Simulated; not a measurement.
## Which is lower?

Two relaxed structures of CH$_{5}$BOSi, closed shell (PBE0-D4/def2-TZVP; forces vanish, vibrations not checked).

A:

```xyz
9
angstrom
O -0.6425 1.5353 -1.6025
B -0.2067 0.4300 -0.9687
C 0.9416 -0.2186 -0.2789
Si -0.3750 -1.3425 -0.2587
H -1.5512 1.4813 -1.9043
H -1.4187 -1.0931 3.1274
H 1.9640 0.0324 -0.0252
H -0.4800 -2.7274 0.2968
H -1.0245 -0.5698 2.7683
```

B:

```
9
angstrom
O -0.6534 1.3073 -1.6017
B -0.2501 0.4300 -0.6737
C 1.0390 0.1460 0.1234
Si -0.4696 -0.8149 0.8173
H -1.5907 1.2358 -1.8030
H 1.5866 0.9341 0.6378
H 1.7220 -0.5671 -0.3460
H -0.3382 -2.2894 0.7303
H -1.0456 -0.3820 2.1155
```

Computed with an electronic-structure code (basis: def2-TZVPP); correlated methods freeze the cores. B3LYP uses VWN-RPA correlation.

Which structure is lower at CCSD(T), and by how much? (Judge from chemistry; the value comes from the calculation.)

Computed: B, by 35.58 kcal/mol (electronic energy, against the other). By their contacts, A is a complex of CH₃BOSi ([OH][B]1[CH][SiH]1) + H₂ and B is CH₅BOSi ([OH][B]1[CH2][SiH2]1).

All methods give the same order:

```tsv
method	E(B) − E(A) (kcal/mol)
PBE-D4	-34.97
r2SCAN-D4	-36.45
PBE0-D4	-38.78
B3LYP-D4	-35.77
wB97M-V	-37.74
HF	-41.54
MP2	-34.24
CCSD	-37.94
CCSD(T)	-35.58
```

The T1 diagnostic stays at or below 0.015.

Labels in which every atom is bracketed show which atoms are joined, not bond orders.

For scale, one of the runs: CCSD(T)/def2-TZVPP, 205 basis functions, launched by `dft run in.yaml --threads 2 --pin off --events-out ev --progress --plain --max-ram 4352MiB`. Time: 3.1 min of wall clock on 2 CPU threads of an AMD EPYC 7571; the host was shared. Peak host memory: 2.6 GiB.
